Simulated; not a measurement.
Values are calculated unless marked as measured or tabulated.
All-electron atom: neutral mercury in [Xe] 4f14 5d10 6s1 6d1 (not the ground configuration).

Code: a radial shooting solver on a logarithmic mesh with Libxc functionals. Model: scalar-relativistic Kohn-Sham, LDA (Slater exchange, VWN5 correlation), spin-polarised, spherical densities, finite nucleus; open shells are filled with parallel spins first (spin-orbit coupling, left out, can overturn this in heavy ions); Fermi nuclear charge, rms radius 5.4648 fm.

Energy parts (eV):
part                       energy
total                  -533532.39
kinetic                 598386.84
electron-nucleus      -1328598.84
Hartree                 206459.60
exchange-correlation     -9779.99

Orbitals (lengths in bohr, moments of r in powers of bohr; <r^-3> diverges for s and p1/2):
1s up: occ. 1; eigenvalue (eV) -83075.44; <r^4> 4.004e-07
1s down: occ. 1; eigenvalue (eV) -83075.42; <r^4> 4.004e-07
2s up: occ. 1; eigenvalue (eV) -14731.10; <r^4> 0.00005837
2s down: occ. 1; eigenvalue (eV) -14731.09; <r^4> 0.00005837
2p up: occ. 3; eigenvalue (eV) -12713.98; <r^4> 0.00004764; <r^-3> 26760
2p down: occ. 3; eigenvalue (eV) -12713.98; <r^4> 0.00004764; <r^-3> 26760
3s up: occ. 1; eigenvalue (eV) -3499.917; <r^4> 0.002107
3s down: occ. 1; eigenvalue (eV) -3499.906; <r^4> 0.002107
3p up: occ. 3; eigenvalue (eV) -2916.831; <r^4> 0.002323; <r^-3> 6148
3p down: occ. 3; eigenvalue (eV) -2916.819; <r^4> 0.002323; <r^-3> 6148
3d up: occ. 5; eigenvalue (eV) -2300.858; <r^4> 0.001783; <r^-3> 758.8
3d down: occ. 5; eigenvalue (eV) -2300.849; <r^4> 0.001783; <r^-3> 758.8
4s up: occ. 1; eigenvalue (eV) -773.3380; <r^4> 0.04685
4s down: occ. 1; eigenvalue (eV) -773.3208; <r^4> 0.04685
4p up: occ. 3; eigenvalue (eV) -582.0125; <r^4> 0.06274; <r^-3> 1493
4p down: occ. 3; eigenvalue (eV) -581.9929; <r^4> 0.06273; <r^-3> 1493
4d up: occ. 5; eigenvalue (eV) -354.5456; <r^4> 0.08596; <r^-3> 161.7
4d down: occ. 5; eigenvalue (eV) -354.5234; <r^4> 0.08596; <r^-3> 161.7
5s up: occ. 1; eigenvalue (eV) -124.3510; <r^4> 1.204
5s down: occ. 1; eigenvalue (eV) -124.3099; <r^4> 1.202
4f up: occ. 7; eigenvalue (eV) -102.1849; <r^4> 0.1597; <r^-3> 31.74
4f down: occ. 7; eigenvalue (eV) -102.1605; <r^4> 0.1596; <r^-3> 31.74
5p up: occ. 3; eigenvalue (eV) -72.6901; <r^4> 2.262; <r^-3> 262.1
5p down: occ. 3; eigenvalue (eV) -72.6172; <r^4> 2.246; <r^-3> 262.6
5d up: occ. 5; eigenvalue (eV) -15.9780; <r^4> 12.54; <r^-3> 15.70
5d down: occ. 5; eigenvalue (eV) -15.6854; <r^4> 12.01; <r^-3> 15.96
6s up: occ. 1; eigenvalue (eV) -12.2134; <r^4> 80.43
6s down: occ. 0; eigenvalue (eV) -11.4804; <r^4> 81.51
6d up: occ. 1; eigenvalue (eV) -0.7811; <r^4> 17720; <r^-3> 0.1392
6d down: occ. 0; eigenvalue (eV) -0.5183; <r^4> 29220; <r^-3> 0.08587

The highest occupied level is 6d up at -0.781 eV. The configuration is held as typed, so some empty levels lie below it. Spin moment in Bohr magnetons: 2.

The run behind this took 0.39 s of wall time on one thread (processor not recorded).
